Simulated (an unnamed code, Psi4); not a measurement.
Molecule: HBN (linear, hydrogen on boron), net charge 0, doublet state. SMILES: [N]=B
Geometry: optimised at B3LYP-D3(BJ)/def2-TZVP (unnamed code).

B3LYP/STO-3G beside other levels, property by property. Set-up: no spin-orbit coupling; each state is the SCF solution reached for its charge and spin; frozen cores in correlated levels; dispersion terms only where a functional's name holds one; open shells spin-unrestricted; atomisation electronic, to ground-state atoms; six Cartesian d functions in 6-31G* and its kin unless marked 5d; non-relativistic. CBS marks a two-point X^-3 extrapolation of the correlation energy; Hartree-Fock from the larger set. Ab initio and DFT rows: single points at B3LYP-D3(BJ) geometries (unnamed code), with unscaled harmonic terms from B3LYP/6-31G* at its own minima, enthalpies of formation by atomisation with measured atoms.

Coupled cluster (unnamed code) is a level with limits of its own, used here on species with T1 under 0.025 (0.045 for open shells) and stable references: CCSD(T)/CBS(aug-cc-pVTZ,aug-cc-pVQZ).

```tsv
property	B3LYP/STO-3G (unnamed code)	B3LYP/6-31G* (unnamed code)	wB97X-D/6-31G* (Psi4)	wB97X-V/def2-TZVPD (unnamed code)	to compare with
enthalpy of formation at 298 K (kcal/mol)	50.5	85.3	90.3	88.2	93.5 coupled cluster
atomisation energy (kcal/mol)	258.2	223.4	218.4	220.4	215.2 coupled cluster
vertical ionisation energy to the triplet (eV)	10.34	11.32	11.21	11.32	11.44 coupled cluster
```

As the rows show:
- enthalpy of formation at 298 K: B3LYP/STO-3G lies 43.0 kcal/mol below coupled cluster.
- atomisation energy: B3LYP/STO-3G lies 43.0 kcal/mol above coupled cluster.
- vertical ionisation energy to the triplet: B3LYP/STO-3G lies 1.10 eV below coupled cluster.

The properties are those with a value to compare with, at most eight drawn at random. No case is left out for the size of its miss. Left out are saddle points of the reference geometry, anions that the best level run finds unbound, excited spin states, species near biochemistry, cases with under five habitual levels, runs that failed or whose electronic state is in doubt, and table entries that another table contradicts.
